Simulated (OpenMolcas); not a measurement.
**Rn³⁺: RASPT2 settings compared**

```json
{"Program": "OpenMolcas 26.06", "Basis": "ANO-R3 [9s8p6d3f3g2h]", "Scalar Hamiltonian": "X2C, finite nucleus", "Active space": "3 electrons in 9 orbitals (RAS2 6p; RAS3 6d 7s, at most 1 electron)", "State averaging": "2S+1 = 4 odd, 1 root; 2S+1 = 2 odd, 8 roots; 2S+1 = 4 even, 18 roots; 2S+1 = 2 even, 54 roots", "Spin-orbit coupling": "RASSI with atomic mean-field integrals over the reference wave functions, term energies averaged over their components"}
```

Methods on the same reference wave functions:
A. RASSCF
B. SS-RASPT2, IPEA 0.25 Eh, sigma2 regulariser 0.3 Eh (closed shells correlated: 5d 6s)
C. MS-RASPT2, IPEA 0.25 Eh, sigma2 regulariser 0.3 Eh (closed shells correlated: 5d 6s)

Energies in cm⁻¹ above 6s² 6p³ ²D°_3/2.

```
                      Level       A       B       C
     6s² 6p³ ²D°_3/2 [55 %]     0.0     0.0     0.0
            6s² 6p³ ²D°_5/2    8526    7400    7400
            6s² 6p³ ²P°_1/2   20510   19610   19610
     6s² 6p³ ²P°_3/2 [62 %]   45498   44810   44810
   6s² 6p² 7s ⁴P_1/2 [55 %]  102609  100630  101060
   6s² 6p² 6d ⁴D_1/2 [54 %]  121575  123390  123140
   6s² 6p² 6d ⁴F_7/2 [74 %]  122744  127160  127160
   6s² 6p² 6d ⁴F_9/2 [60 %]  130654  134180  134180
   6s² 6p² 6d ⁴P_1/2 [58 %]  143354  134340  134210
   6s² 6p² 6d ²G_9/2 [60 %]  163985  166710  166710
6s² 6p² 6d ²F_7/2(2) [62 %]  180725  174110  174020
       6s² 6p² 6d ²D_5/2(2)  185506  183380  184870
   6s² 6p² 7s ²S_1/2 [72 %]  189029  183840  184620
       6s² 6p² 6d ²D_3/2(3)  197926  190570  191440
6s² 6p² 6d ²D_5/2(3) [55 %]  198160  189490  189130
```

A puts 6s² 6p³ ⁴S°_3/2 [54 %] lowest. B puts 6s² 6p³ ⁴S°_3/2 [49 %] lowest. C puts 6s² 6p³ ⁴S°_3/2 [49 %] lowest.

Between B and C the level of the table that moves most is 6s² 6p² 6d ²D_5/2(2), by 1500 cm-1 (lowest in B, highest in C). Moves below CASPT2's spread within the term are not significant.

The lowest spin-free term lies below A's lowest term by 0.567 hartree in B, 0.567 hartree in C.

CASPT2 breaks the degeneracy within a term, and the mean is taken; among the terms shown or strongly mixed into the levels shown the widest spread is 500 cm-1 (6s² 6p² 6d ²G, C). Over all roots computed the reference weight is 0.87 to 0.92 in B, 0.87 to 0.92 in C; the roots of lowest weight are the least certain, and an intruder state may touch them. ANO sets are built for valence states and can reach diffuse excited orbitals poorly, and with the s shell closed the s pⁿ⁺¹ terms that mix with these levels are absent. Spin-orbit splittings of 6p shells tend to come out small when the coupling is added on scalar orbitals. With the s shell closed, the reference lacks s² → p² mixing. Only configurations of the active space appear. The table leaves out levels that lie high or whose names do not pair safely across all columns.

A share in square brackets marks a mixed level and gives the weight of the term that names it, the lowest over the columns. A number in round brackets counts repeated terms of one configuration in the order of the reference energies. ° marks odd parity.

Timing: of two timed runs behind this, the shorter took 69 s of wall time and the longer 2.6 min, on one thread (processor not recorded).
